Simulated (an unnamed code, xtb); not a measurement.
PBE against PBE0 for [SiBr3]−, multiplicity 1. Each level is taken at its own relaxed geometries (xtb for GFN2-xTB; the unnamed code for the rest; where no basis is named, def2-TZVPD; DFT functionals carry a dispersion term only where D3 is named).

The structure compared is the lowest at PBE0 among those that both levels reach and that pass the checks made (modes over 15 cm⁻¹, clear bonding, no singlet with degenerate open orbitals and, where defined, T1 under 0.022 for singlets or 0.03 for open shells and <S²> within 0.1 of the pure value). Its geometry at PBE0:

```xyz
4

Si    -0.1283    -0.8877     0.0000
Br    -0.9879     0.4073     1.8052
Br    -0.9879     0.4073    -1.8052
Br     2.1041    -0.0565     0.0000
```
Charge -1, spin multiplicity 1.

| quantity | GFN2-xTB | PBE | PBE0 | PBE − PBE0 |
|---|---|---|---|---|
| C2v saddle (T-shaped; mode on Si atoms) above the C3v minimum (kcal/mol) | 18.0 | 21.9 | 25.5 | -3.5 |
| mean Br–Si bond (Å) | 2.380 | 2.411 | 2.382 | +0.028 |
| highest mode (cm⁻¹) | 278 | 327 | 345 | -18 |
| harmonic zero-point energy (kcal/mol) | 1.50 | 1.70 | 1.80 | -0.11 |

Energy differences are electronic, without zero-point terms. The ab initio and DFT runs are restricted. Only some starts were tried; other isomers or loose complexes may lie lower. Modes are matched by rank, not by symmetry. 

PBE0 is itself an approximate functional, so these are differences between two approximations. Differences are taken before rounding.
Bonds are judged by distance (1.2 times the sum of covalent radii, 1.32 for bridging hydrogen, 1.5 where pieces are held stiffly; atoms across a flat four-ring of two O, N, S or halogen bridges, and doubly bridged s-block atoms, are not joined).
